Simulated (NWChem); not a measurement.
System: bifluoride (HF₂ anion); SMILES of its parts F.[F-]

The following NWChem deck was run.

```
start job
memory heap 200 mb stack 900 mb global 1100 mb
charge -1
geometry units angstroms noautosym nocenter noautoz
  F      0.000000     0.000000    -1.150289
  H      0.000000     0.000000     0.000000
  F      0.000000     0.000000     1.150289
end
basis spherical
  F library def2-svpd
  H library def2-svpd
end
dft
  xc b3lyp
  iterations 150
end
property
  response 1 0.0
end
task dft property
```

Excerpt of the output:

```
             Northwest Computational Chemistry Package (NWChem) 7.3.0
             --------------------------------------------------------

                             Geometry "geometry" -> ""
                             -------------------------

 Output coordinates in angstroms (scale by  1.889725989 to convert to a.u.)

  No.       Tag          Charge          X              Y              Z
 ---- ---------------- ---------- -------------- -------------- --------------
    1 F                    9.0000     0.00000000     0.00000000    -1.15028900
    2 H                    1.0000     0.00000000     0.00000000     0.00000000
    3 F                    9.0000     0.00000000     0.00000000     1.15028900

 Effective nuclear repulsion energy (a.u.)      26.9122534133

                              NWChem Property Module
                              ----------------------

                                 NWChem DFT Module
                                 -----------------

 Summary of "ao basis" -> "ao basis" (spherical)
 ------------------------------------------------------------------------------
       Tag                 Description            Shells   Functions and Types
 ---------------- ------------------------------  ------  ---------------------
 F                         def2-svpd                 9       23   4s3p2d
 H                         def2-svpd                 4        8   2s2p

            General Information
            -------------------
          SCF calculation type: DFT
          Wavefunction type:  closed shell.
          No. of atoms     :     3
          No. of electrons :    20
           Alpha electrons :    10
            Beta electrons :    10
          Charge           :    -1
          Spin multiplicity:     1
          Use of symmetry is: off; symmetry adaption is: off
          Maximum number of iterations: 150
          AO basis - number of functions:    54
                     number of shells:    22
          Convergence on energy requested:  1.00D-06
          Convergence on density requested:  1.00D-05
          Convergence on gradient requested:  5.00D-04

              XC Information
              --------------
                         B3LYP Method XC Potential
                     Hartree-Fock (Exact) Exchange  0.200
                        Slater Exchange Functional  0.800 local
                    Becke 1988 Exchange Functional  0.720 non-local
              Lee-Yang-Parr Correlation Functional  0.810
                  VWN I RPA Correlation Functional  0.190 local

             Grid Information
             ----------------
          Grid used for XC integration:  medium
          Radial quadrature: Mura-Knowles
          Angular quadrature: Lebedev.
          Tag              B.-S. Rad. Rad. Pts. Rad. Cut. Ang. Pts.
          ---              ---------- --------- --------- ---------
          F                   0.50       49           9.0       434
          H                   0.35       45           7.0       434
          Grid pruning is: on
          Number of quadrature shells:   143
          Spatial weights used:  Erf1

      Superposition of Atomic Density Guess
      -------------------------------------

 Sum of atomic energies:        -199.09374609

 Renormalizing density from      19.00 to     20

      Non-variational initial energy
      ------------------------------

 Total energy =    -204.810938
 1-e energy   =    -349.456996
 2-e energy   =     117.733805
 HOMO         =      -0.085099
 LUMO         =       0.358205

   convergence    iter        energy       DeltaE   RMS-Dens  Diis-err
 ---------------- ----- ----------------- --------- --------- ---------
 d= 0,ls=0.0,diis     1   -200.1409925048 -2.27D+02  1.85D-02  1.31D+00
 d= 0,ls=0.0,diis     2   -200.1019760357  3.90D-02  1.03D-02  1.69D+00
 d= 0,ls=0.0,diis     3   -200.2320746783 -1.30D-01  1.53D-03  4.73D-02
 d= 0,ls=0.0,diis     4   -200.2357703707 -3.70D-03  2.13D-04  6.68D-04
 d= 0,ls=0.0,diis     5   -200.2358249174 -5.45D-05  1.44D-05  1.32D-06
 d= 0,ls=0.0,diis     6   -200.2358250500 -1.33D-07  1.12D-06  1.25D-08

         Total DFT energy =     -200.235825050007
      One electron energy =     -339.373461549623
           Coulomb energy =      133.713215724196
    Exchange-Corr. energy =      -21.487832637837
 Nuclear repulsion energy =       26.912253413257

 Numeric. integr. density =       20.000000129508

                       DFT Final Molecular Orbital Analysis
                       ------------------------------------

 Vector    8  Occ=2.000000D+00  E=-1.053257D-01
              MO Center= -1.5D-09,  1.6D-09, -1.3D-07, r^2= 2.0D+00
   Bfn.  Coefficient  Atom+Function         Bfn.  Coefficient  Atom+Function
  ----- ------------  ---------------      ----- ------------  ---------------
     7      0.480431  1 F  pz                38      0.480431  3 F  pz
    10     -0.293733  1 F  pz                41     -0.293733  3 F  pz
    13     -0.088600  1 F  pz                44     -0.088600  3 F  pz
    31      0.071983  2 H  pz                 4      0.070495  1 F  s
    35     -0.070495  3 F  s                 28      0.059660  2 H  pz

[...]

 DFT Linear Response polarizability / au
 Frequency  =       0.0000000 / au
              X              Y              Z
 -----------------------------------------------
 X      13.1880991      0.0000005     -0.0000000
 Y       0.0000005     13.1880989      0.0000000
 Z      -0.0000000      0.0000000     19.4646537
 -----------------------------------------------
 Eigenvalues =      13.1880995     13.1880985     19.4646537
 Isotropic   =      15.2802839
 Anisotropic =       6.2765547
 -----------------------------------------------

 Magnetic Dipole Response Matrix (nonzero elements):

 Exiting AOResponse driver routine
```

Level: B3LYP/def2-SVPD. Geometry: optimised at B3LYP/def2-SVPD.
